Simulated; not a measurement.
The mean radii <r> (bohr) of the occupied orbitals of an atom or ion are listed with their occupations. Method: Dirac Kohn-Sham, Wu-Cohen GGA, spin-unpolarised, spherical densities, point nucleus; computed with a radial shooting solver on a logarithmic mesh with Libxc functionals.

orbital  occ.      <r>
1s1/2       2  0.01100
2s1/2       2  0.04530
2p1/2       2  0.03589
2p3/2       4  0.04810
3s1/2       2   0.1192
3p1/2       2   0.1111
3p3/2       4   0.1328
3d3/2       4   0.1136
3d5/2       6   0.1197
4s1/2       2   0.2564
4p1/2       2   0.2530
4p3/2       4   0.2937
4d3/2       4   0.2862
4d5/2       6   0.2975
4f5/2       6   0.2782
4f7/2       8   0.2835
5s1/2       2   0.5149
5p1/2       2   0.5281
5p3/2       4   0.6119
5d3/2       4   0.6598
5d5/2       6   0.6872
6s1/2       2    1.110
6p1/2       2    1.216
6p3/2       4    1.470
5f5/2       6   0.8863
5f7/2       8   0.9121
6d3/2       2    2.006

Name the element and its charge. Open shells, if any, fill j = l - 1/2 first.

Answer. Z = 105, dubnium, charge +3: Db3+ in [Rn] 5f14 6d2. The 1s radius gives Z: for a bare nucleus <r> = (2 gamma + 1)/(2Z) with gamma = sqrt(1 - (Z/c)^2), 0.01088 bohr for Z = 105, and screening makes it slightly larger (0.01100 here). The occupations add up to 102, and the charge is Z minus that.

The calculation behind this needed 0.28 s of wall time on one thread (processor not recorded).
